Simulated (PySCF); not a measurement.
# PBE on At³⁺ (astatine, charge +3)

Configuration: [Xe] 4f14 5d10 6s2 6p2, high-spin 3P determinant. Computed with PySCF 2.14 in aug-cc-pwCVDZ-PP with ECP60MDF, with a scalar-relativistic core potential.

- Total energy: -260.4176 hartree
- One-electron energy: -428.0541 hartree
- Hartree (Coulomb) energy: 186.2003 hartree
- Exchange-correlation energy: -18.5639 hartree
- ⟨S²⟩: 2.0009
- ⟨L²⟩: 2.003
- Sum of ⟨r⟩: 26.65 bohr
- Sum of ⟨r²⟩: 40.26 bohr²
- Traceless quadrupole moment −½Σ⟨3z² − r²⟩ along its main axis: 2.18 e·bohr²

```
shell  electrons  mean orbital energy (eV)  spread (eV)  rms radius, mean of both spins (bohr)
 5s α          1                   -216.16            0                                  0.845
 5s β          1                   -215.93            0                                  0.845
 5p α          3                   -147.92        0.630                                  0.957
 5p β          3                   -147.72        0.803                                  0.957
 5d α          5                   -69.527        0.668                                   1.20
 5d β          5                   -69.150        0.939                                   1.20
 6s α          1                   -47.807            0                                   1.95
 6s β          1                   -46.270            0                                   1.95
 6p α          2                   -33.032            0                                   2.39
```

Energies and moments cover only the electrons outside the core potential. Spin-orbit coupling is strong in this species (close to jj coupling), so the high-spin LS determinant is a model state, not a physical level.
